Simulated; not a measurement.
A set of 12 reactions (substitution), with CCSD(T)/CBS values in kJ/mol:

| reaction | ΔE |
| --- | --- |
| `F/C=C\I` + H₂S → `F/C=C\S` + HI | -4.8 |
| `N[CH2][InH2]` + `O[SiH3]` → `NCO[SiH3]` + `[InH3]` | 25.9 |
| `O=C[CH2][ZnH]` + H–F → `F[CH2][ZnH]` + `C=O` | 132.4 |
| `OCCO[SiH3]` + `BS` → `BSCO` + `CO[SiH3]` | 23.6 |
| `C=C(O)S` + `OCF` → `C=C(O)OCF` + H₂S | 11.5 |
| `C[Si](N)(F)Cl` + `[NH2][Ge][SH]` → `C[S][Ge][NH2]` + `N[SiH](F)Cl` | 69.5 |
| `BNC[CH2][AlH2]` + NH₃ → `BNCCN` + `[AlH3]` | 81.6 |
| `OCCO[SiH3]` + `BO` → `BOCO[SiH3]` + CH₃OH | 41.7 |
| `CC(C)[O][InH][F]` + `[NH2][AlH][Cl]` → `CC(C)[NH][AlH][Cl]` + `[OH][InH][F]` | -3.9 |
| `SC[SiH2]S` + `OBCl` → `SCOBCl` + `[SiH3]S` | 92.8 |
| `OC1=C(F)C1` + NH₃ → `NC1=C(O)C1` + H–F | -58.4 |
| `C=[CH][Al]([CH3])[CH3]` + `O[SiH2][SeH]` → `C=C[Se][SiH2]O` + `[CH3][AlH][CH3]` | 47.1 |

Gas-phase electronic energies from the program, PBE0-D4/def2-TZVP geometries. CCSD(T)/CBS adds triple-zeta CCSD(T) − MP2 to the extrapolated MP2 energy (def2 sets, frozen cores). This one scheme is used for every species. Double bonds are as drawn, so ΔE can hold a change between cis and trans. Functionals use def2-TZVPP. B3LYP here is the variant with VWN-RPA as its local correlation; programs differ in this. Elements past krypton have def2 core potentials. For Ge, I, In, Se outer-core shells are correlated without core-valence functions, which leaves a few kJ/mol of doubt a bond. Scalar relativity is left out up to krypton. One conformer a species, not always the lowest. Close contacts that the SMILES don't draw, and that count in the energies: Al···N 2.27 Å in `BNC[CH2][AlH2]`.

(1) Give the mean, mean absolute and largest difference (level minus CCSD(T)/CBS, kJ/mol) for: PBE-D4, B3LYP-D4, B2PLYP, PBE, PBE0, B3LYP, HF/def2-TZVPP, MP2/def2-TZVPP, SCS-MP2/def2-TZVPP, CCSD/def2-TZVPP, CCSD(T)/def2-TZVPP, MP2/def2-QZVPP, SCS-MP2/def2-QZVPP, CCSD/CBS(def2). (An estimate is asked.)

The largest T1 diagnostic in the set is 0.017, for `[OH][InH][F]` (customary mark 0.02).

CCSD(T)/CBS is a level of theory with its own doubt, and the functionals carry their triple-zeta basis error, so these figures describe this set and don't rank the functionals.

## Answers

(1) Computed: 
| level | mean | mean absolute | largest |
| --- | --- | --- | --- |
| PBE-D4 | -3.6 | 5.2 | -10.9 |
| B3LYP-D4 | -5.1 | 6.3 | -14.7 |
| B2PLYP | -3.9 | 5.0 | -10.3 |
| PBE | -4.2 | 6.4 | -9.9 |
| PBE0 | -3.3 | 4.2 | -11.3 |
| B3LYP | -6.1 | 8.5 | -18.8 |
| HF/def2-TZVPP | -8.8 | 14.0 | -29.0 |
| MP2/def2-TZVPP | 0.6 | 3.3 | 11.4 |
| SCS-MP2/def2-TZVPP | -2.5 | 3.2 | -6.4 |
| CCSD/def2-TZVPP | -2.3 | 4.7 | -8.5 |
| CCSD(T)/def2-TZVPP | -1.8 | 3.3 | -7.1 |
| MP2/def2-QZVPP | 1.6 | 4.9 | 13.1 |
| SCS-MP2/def2-QZVPP | -1.4 | 2.0 | -4.2 |
| CCSD/CBS(def2) | -0.5 | 1.7 | -3.5 |

Wall times of runs on species here (2 to 15 atoms): PBE-D4/def2-TZVPP single point (44 runs), 0.2 to 23 s each on 2 to 4 threads, plus one NVIDIA H100 GPU for 2 of the runs; PBE0-D4/def2-TZVPP single point (44 runs), 0.15 to 9 s each on 2 to 4 threads, plus one NVIDIA H100 GPU for 2 of the runs; CCSD(T)/def2-QZVPP single point (14 runs), 0.75 s to 4.8 min each on 2 threads, plus one NVIDIA H100 GPU for 3 of the runs; MP2/def2-QZVPP single point (28 runs), 4.3 to 40 s each on 2 to 4 threads, plus one NVIDIA H100 GPU for 2 of the runs; CCSD(T)/def2-TZVPP single point (42 runs), 0.25 s to 7.1 min each on 2 to 4 threads, plus one NVIDIA H100 GPU for 5 of the runs; PBE0-D4/def2-TZVP vibrational analysis (32 runs), 1.2 s to 3.5 min each on 2 to 4 threads. They ran on various AMD EPYC, Arm Neoverse and Intel Xeon processors (where recorded). Some hosts and some GPUs were shared, and the program was a development build.
